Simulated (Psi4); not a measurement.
HF₂O, charge +1, singlet, at a GFN2-xTB geometry, atoms displaced at random by about 0.05 Å a coordinate.

Input for Psi4:
```
memory 2 GB

molecule mol {
1 1
F    -0.067548    1.110441   -0.281515
O     0.162902    0.088501    0.460151
F    -0.101340   -1.076917   -0.247270
H    -0.702673    0.023017    1.294681
}

set {
  basis 6-31g*
  reference rhf
}

optimize('scf')
print_variables()
```

What does this run give for the number of basis functions, total energy at the end of the optimisation, nuclear repulsion energy?


* **number of basis functions**: 47
* **total energy at the end of the optimisation**: -273.627883 Ha
* **nuclear repulsion energy**: 86.0963 Eh
